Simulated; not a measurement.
Reactions of `[OH][Al]([OH])[F]`.

Computed with an electronic-structure code on PBE0-D4/def2-TZVP structures; ΔE is electronic, products minus reactants. CCSD(T)/CBS is the MP2 limit (def2-TZVPP, def2-QZVPP) plus CCSD(T) − MP2 in def2-TZVPP, frozen cores. This one scheme is used for every species. Elements past krypton have def2 core potentials. For Ge, Sn outer-core shells are correlated without core-valence functions, which leaves a few kJ/mol of doubt a bond. Scalar relativity is left out up to krypton. Each species was taken in one conformer, which may not be the lowest.

Order these by ΔE at CCSD(T)/CBS, lowest first. (Estimate.)
A. `[OH][Al]([OH])[F]` + `FC[CH2][GeH2][F]` → `[OH][Al]([F])[CH2]CF` + `[OH][GeH2][F]`
B. `[OH][Al]([OH])[F]` + `C[CH](C)[Sn][CH](C)C` → `C[CH](C)[Al]([OH])[OH]` + `C[CH](C)[Sn][F]`
C. `[OH][Al]([OH])[F]` + `CC(C)[Si]N` → `[NH2][Al]([OH])[OH]` + `CC(C)[Si]F`
D. `[OH][Al]([OH])[F]` + `BC[SiH3]` → `[OH][Al]([F])[CH2][SiH3]` + `BO`

D (-0.10 eV), C (+0.45 eV), B (+0.60 eV), A (+0.85 eV).

Largest T1 diagnostic: 0.014, for `C[CH](C)[Sn][F]`.

Wall-clock times of runs on species here: PBE0-D4/def2-TZVP vibrational analysis (9 runs), 13 s to 6.2 min each. They ran on 2 to 4 threads of various AMD EPYC and Arm Neoverse processors (where recorded). Some shared hosts; development build.
